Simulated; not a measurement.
Coupled-cluster diagnostics for Al(SMe2)Me3 (C₅H₁₅AlS).

Geometry of the singlet (PBE-D4/def2-SVP):

```xyz
22

Al   -0.0173   -1.0719    0.1542
S    -1.0330    1.2074   -0.2473
C    -0.0997    1.7999   -1.6927
C    -0.2786    2.1989    1.0786
H     0.9871    1.6577   -1.5387
H    -0.3360    2.8640   -1.8863
H    -0.4300    1.1867   -2.5524
H     0.8133    2.0209    1.1265
H    -0.4951    3.2727    0.9184
H    -0.7454    1.8645    2.0240
C     1.9295   -0.6612   -0.0061
H     2.5168   -1.5632    0.2809
H     2.2865    0.1512    0.6658
H     2.2511   -0.4062   -1.0398
C    -0.8700   -2.0339   -1.3643
H    -0.5487   -3.0994   -1.3723
H    -0.5926   -1.6244   -2.3604
H    -1.9795   -2.0416   -1.3034
C    -0.7324   -1.3663    1.9889
H    -0.4848   -2.3961    2.3312
H    -1.8393   -1.2802    2.0453
H    -0.3020   -0.6794    2.7500
```

Correlated methods freeze 15 core orbitals.

Q: Estimate the CCSD(T) correlation energy, the shares of MP2 and (T), T1 and the reference's ⟨S²⟩ for: charge 0, singlet, own geometry in def2-SVP; and the rough time on 2 threads of AMD EPYC 7R13 on a shared host and a share (18 GiB) of an NVIDIA H100 80GB HBM3.

A: 
```
                          state     basis  correlation (eV)  MP2 share (%)  (T) share (%)     T1  ⟨S²⟩ (pure)  wall time
charge 0, singlet, own geometry  def2-SVP           -29.439           87.6            2.9  0.009  0.00 (0.00)      4.9 s
```
Customary marks for T1 are 0.02 (closed shells), 0.045 (open shells) and about 0.05 (3d metals). T1 stays under 0.02 throughout.
